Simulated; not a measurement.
The curium ion Cm2.25+, 93.75 electrons, occupied as [Hg] 5f(up 3.5, down 3.5) 7s2 6p(up 2.5, down 2.25) (fractional occupations, a model configuration).

Calculated with a radial shooting solver on a logarithmic mesh with Libxc functionals: scalar-relativistic Kohn-Sham, r2SCAN, spin-polarised, spherical densities, finite nucleus; meta-GGA in the generalised Kohn-Sham scheme; Fermi nuclear charge, rms radius 5.8153 fm.

Energy parts (Ry):
total: -62401.6092
kinetic: 74677.7505
electron-nucleus: -158960.5155
Hartree: 22899.2855
exchange-correlation: -1018.1296

Orbitals (lengths in bohr, moments of r in powers of bohr; r(max) is where P^2 peaks):
orbital  occ.  eigenvalue (Ry)    r(max)       <r^4>
1s up       1        -9471.591  0.007508   1.558e-07
1s down     1        -9471.589  0.007508   1.558e-07
2s up       1        -1804.915   0.04517  0.00002087
2s down     1        -1804.915   0.04517  0.00002087
2p up       3        -1477.083   0.03908  0.00001987
2p down     3        -1477.083   0.03908  0.00001987
3s up       1        -464.6278    0.1282   0.0007329
3s down     1        -464.6275    0.1282   0.0007329
3p up       3        -374.2448    0.1320   0.0009045
3p down     3        -374.2444    0.1320   0.0009045
3d up       5        -300.5631    0.1082   0.0007041
3d down     5        -300.5625    0.1082   0.0007041
4s up       1        -123.4680    0.2848     0.01446
4s down     1        -123.4669    0.2848     0.01446
4p up       3        -93.89896    0.3062     0.02047
4p down     3        -93.89784    0.3062     0.02047
4d up       5        -65.71833    0.3090     0.02546
4d down     5        -65.71707    0.3090     0.02546
4f up       7        -36.55406    0.2668     0.02745
4f down     7        -36.55280    0.2668     0.02745
5s up       1        -29.54015    0.5865      0.2499
5s down     1        -29.53706    0.5866      0.2499
5p up       3        -20.24225    0.6527      0.4139
5p down     3        -20.24030    0.6527      0.4138
5d up       5        -10.79125    0.7308      0.8132
5d down     5        -10.78878    0.7308      0.8114
6s up       1         -5.88406     1.233       5.636
6s down     1         -5.86227     1.232       5.623
6p up     2.5         -3.57616     1.465       13.02
6p down  2.25         -3.55241     1.465       13.10
5f up     3.5         -2.17749    0.9131       5.422
5f down   3.5         -2.16870    0.9124       5.404
7s up       1         -1.49322     2.872       162.2
7s down     1         -1.49280     2.874       162.6

The highest occupied level is 7s down at -20.311 eV. Spin moment in Bohr magnetons: 0.25. Summed over all electrons, <r^2> = 67.09 bohr^2, which gives a Langevin (diamagnetic) susceptibility term of -53.1 x 10^-6 cm^3/mol.

The calculation behind this took 0.35 s of wall time on one thread (processor not recorded).
